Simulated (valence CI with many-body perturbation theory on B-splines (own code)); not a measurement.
## Level structure of Rn72+

Level of theory: configuration interaction combined with many-body perturbation theory (CI+MBPT): four valence electrons over a frozen Dirac-Fock core [Ne], a basis of 11 s, 11 p, 10 d, 8 f, 5 g, 2 h functions for each j, with the one-electron correlation potential Σ1, the two-electron term Σ2, the three-electron term Σ3, Breit, model QED; selected CI, second order for the rest, scaled by the run's own slope (own B-spline code, finite nucleus).

The last digits are not significant, and no measured levels were compared; by estimate large intervals hold to a few tenths of a per cent, small ones and those within an open d or f shell to about a per cent. Among the levels kept, up to 590 cm⁻¹ of a level comes from second order outside the variational space, and about a tenth of that is noise between levels of different J, which matters for small intervals.

Levels 91 to 135 of 164, with energies above the lowest level, (3s^2 3p1/2^2) J=0. "Leading %" is the weight of the configuration and term that name the level; weights of strongly mixed levels are sums over their largest components and can fall short. In the jj column 3d3/2^4 stands for four electrons in 3d with j = 3/2. Lifetimes count E1, E2, E3, M1 and M2 decay at the calculated energies, and are blank where another channel may lead or the interval is too uncertain; long ones can be off by a factor of two.

| No. | Configuration | Term | J | E (eV) | Leading % | Second component | Lifetime | Leading jj |
| --- | --- | --- | --- | --- | --- | --- | --- | --- |
| 91 | 3s 3p 3d2 | 1D° | 2 | 2420.5 | 24 | 12 % 3s 3p 3d2 3D° | 841 fs | 3s 3p1/2 3d3/2 3d5/2 (96 %) |
| 92 | 3s2 3d2 | 1S | 0 | 2423.0 | 64 | 32 % 3s2 3d2 3P | 591 fs | 3s^2 3d5/2^2 (96 %) |
| 93 | 3s 3p 3d2 | 3D° | 1 | 2428.0 | 51 | 11 % 3s 3p 3d2 3P° | 661 fs | 3s 3p1/2 3d3/2 3d5/2 (95 %) |
| 94 | 3s 3p 3d2 | 3P° | 0 | 2431.8 | 48 | 25 % 3s 3p 3d2 1S° | 709 fs | 3s 3p1/2 3d3/2 3d5/2 (95 %) |
| 95 | 3s 3p 3d2 | 5D° | 3 | 2440.3 | 24 | 24 % 3s 3p 3d2 3D° | 87.8 fs | 3s 3p1/2 3d3/2 3d5/2 (87 %) |
| 96 | 3s 3p 3d2 | 3P° | 2 | 2443.6 | 22 | 18 % 3s 3p 3d2 5D° | 104 fs | 3s 3p1/2 3d3/2 3d5/2 (99 %) |
| 97 | 3s 3p 3d2 | 3F° | 4 | 2448.4 | 43 | 19 % 3s 3p 3d2 5D° | 81.4 fs | 3s 3p1/2 3d3/2 3d5/2 (88 %) |
| 98 | 3s 3p3 | 3P° | 2 | 2452.4 | 50 | 19 % 3s 3p3 5S° | 125 fs | 3s 3p3/2^3 (99 %) |
| 99 | 3s 3p 3d2 | 3D° | 2 | 2461.0 | 20 | 14 % 3s 3p 3d2 3F° | 70.4 fs | 3s 3p1/2 3d3/2 3d5/2 (88 %) |
| 100 | 3s 3p 3d2 | 3G° | 3 | 2462.2 | 30 | 18 % 3s 3p 3d2 1F° | 90.4 fs | 3s 3p1/2 3d3/2 3d5/2 (92 %) |
| 101 | 3p2 3d2 | 3F | 2 | 2469.3 | 40 | 22 % 3p2 3d2 5G | 3.75 ps | 3p1/2^2 3d3/2^2 (99 %) |
| 102 | 3s 3p 3d2 | 1P° | 1 | 2473.2 | 14 | 12 % 3s 3p 3d2 3D° | 63.7 fs | 3s 3p1/2 3d3/2 3d5/2 (81 %) |
| 103 | 3s 3p3 | 1P° | 1 | 2495.1 | 36 | 25 % 3s 3p3 3D° | 52.5 fs | 3s 3p3/2^3 (99 %) |
| 104 | 3p2 3d2 | 3P | 0 | 2500.6 | 58 | 26 % 3p2 3d2 5D | 3.58 ps | 3p1/2^2 3d3/2^2 (98 %) |
| 105 | 3s 3p 3d2 | 5D° | 4 | 2563.3 | 32 | 18 % 3s 3p 3d2 5F° | 735 fs | 3s 3p1/2 3d5/2^2 (98 %) |
| 106 | 3s 3p 3d2 | 3D° | 2 | 2580.0 | 25 | 18 % 3s 3p 3d2 3P° | 737 fs | 3s 3p1/2 3d5/2^2 (99 %) |
| 107 | 3s 3p 3d2 | 3G° | 5 | 2582.5 | 37 | 22 % 3s 3p 3d2 5G° | 999 fs | 3s 3p1/2 3d5/2^2 (98 %) |
| 108 | 3s 3p 3d2 | 3D° | 3 | 2598.8 | 28 | 23 % 3s 3p 3d2 3F° | 804 fs | 3s 3p1/2 3d5/2^2 (99 %) |
| 109 | 3s 3p 3d2 | 3G° | 4 | 2601.5 | 29 | 18 % 3s 3p 3d2 1G° | 807 fs | 3s 3p1/2 3d5/2^2 (98 %) |
| 110 | 3s 3p 3d2 | 3D° | 3 | 2605.4 | 36 | 16 % 3s 3p 3d2 3F° | 510 fs | 3s 3p1/2 3d5/2^2 (94 %) |
| 111 | 3s 3p 3d2 | 3F° | 2 | 2610.6 | 25 | 22 % 3s 3p 3d2 1D° | 586 fs | 3s 3p1/2 3d5/2^2 (96 %) |
| 112 | 3s 3p 3d2 | 3P° | 1 | 2612.3 | 31 | 21 % 3s 3p 3d2 3D° | 541 fs | 3s 3p1/2 3d5/2^2 (96 %) |
| 113 | 3s 3p 3d2 | 3P° | 0 | 2615.2 | 76 | 18 % 3s 3p 3d2 5D° | 669 fs | 3s 3p1/2 3d5/2^2 (98 %) |
| 114 | 3s 3p 3d2 | 3P° | 1 | 2637.0 | 48 | 19 % 3s 3p 3d2 1P° | 551 fs | 3s 3p1/2 3d5/2^2 (97 %) |
| 115 | 3p2 3d2 | 3F | 3 | 2645.1 | 33 | 21 % 3p2 3d2 5G | 1.46 ps | 3p1/2^2 3d3/2 3d5/2 (99 %) |
| 116 | 3p2 3d2 | 3P | 2 | 2659.0 | 23 | 9 % 3p2 3d2 5P | 1.37 ps | 3p1/2^2 3d3/2 3d5/2 (99 %) |
| 117 | 3p2 3d2 | 1G | 4 | 2664.1 | 26 | 21 % 3p2 3d2 3H | 1.32 ps | 3p1/2^2 3d3/2 3d5/2 (99 %) |
| 118 | 3p2 3d2 | 3P | 1 | 2665.9 | 38 | 31 % 3p2 3d2 5D | 1.29 ps | 3p1/2^2 3d3/2 3d5/2 (99 %) |
| 119 | 3p4 | 1D | 2 | 2684.0 | 32 | 15 % 3p4 3P | 107 fs | 3s 3p3/2^2 3d3/2 (51 %) |
| 120 | 3p4 | 3P | 1 | 2692.7 | 70 | 9 % 3s 3p2 3d 5P | 74.3 fs | 3p1/2 3p3/2^3 (70 %) |
| 121 | 3s 3p2 3d | 5P | 1 | 2708.8 | 31 | 15 % 3s 3p2 3d 3P | 68.4 fs | 3s 3p3/2^2 3d3/2 (85 %) |
| 122 | 3s 3p2 3d | 3F | 3 | 2710.0 | 24 | 24 % 3s 3p2 3d 5D | 113 fs | 3s 3p3/2^2 3d3/2 (97 %) |
| 123 | 3p4 | 1D | 2 | 2713.4 | 19 | 18 % 3s 3p2 3d 5D | 72.3 fs | 3s 3p3/2^2 3d3/2 (68 %) |
| 124 | 3s 3p2 3d | 3F | 4 | 2717.5 | 43 | 22 % 3s 3p2 3d 5F | 114 fs | 3s 3p3/2^2 3d3/2 (98 %) |
| 125 | 3s 3p2 3d | 3D | 1 | 2749.3 | 58 | 14 % 3s 3p2 3d 5F | 64.7 fs | 3s 3p3/2^2 3d3/2 (95 %) |
| 126 | 3s 3p2 3d | 3P | 0 | 2764.7 | 82 | 11 % 3s 3p2 3d 5D | 45.2 fs | 3s 3p3/2^2 3d3/2 (95 %) |
| 127 | 3s 3p2 3d | 3D | 2 | 2764.9 | 49 | 24 % 3s 3p2 3d 1D | 64.3 fs | 3s 3p3/2^2 3d3/2 (96 %) |
| 128 | 3s 3p2 3d | 3F | 3 | 2766.2 | 33 | 30 % 3s 3p2 3d 1F | 46.7 fs | 3s 3p3/2^2 3d3/2 (98 %) |
| 129 | 3s 3p2 3d | 3D | 1 | 2776.5 | 50 | 18 % 3s 3p2 3d 3P | 40.1 fs | 3s 3p3/2^2 3d3/2 (89 %) |
| 130 | 3s 3p2 3d | 3F | 2 | 2782.1 | 27 | 22 % 3s 3p2 3d 3D | 34.1 fs | 3s 3p3/2^2 3d3/2 (80 %) |
| 131 | 3p2 3d2 | 3F | 4 | 2831.8 | 32 | 13 % 3p2 3d2 5D | 902 fs | 3p1/2^2 3d5/2^2 (98 %) |
| 132 | 3s 3p2 3d | 5F | 5 | 2843.6 | 62 | 37 % 3s 3p2 3d 3G | 438 fs | 3s 3p3/2^2 3d5/2 (100 %) |
| 133 | 3p2 3d2 | 3P | 2 | 2844.3 | 22 | 16 % 3p2 3d2 3F | 791 fs | 3p1/2^2 3d5/2^2 (98 %) |
| 134 | 3s 3p2 3d | 3F | 4 | 2848.1 | 51 | 35 % 3s 3p2 3d 5D | 333 fs | 3s 3p3/2^2 3d5/2 (98 %) |
| 135 | 3s 3p2 3d | 3P | 0 | 2875.1 | 35 | 17 % 3p2 3d2 3P | 353 fs | 3s 3p3/2^2 3d5/2 (58 %) |

Run time: a run of the calculation behind this took 90 s of wall time on one thread of Arm Neoverse V2. The host was shared, so the time is rough.
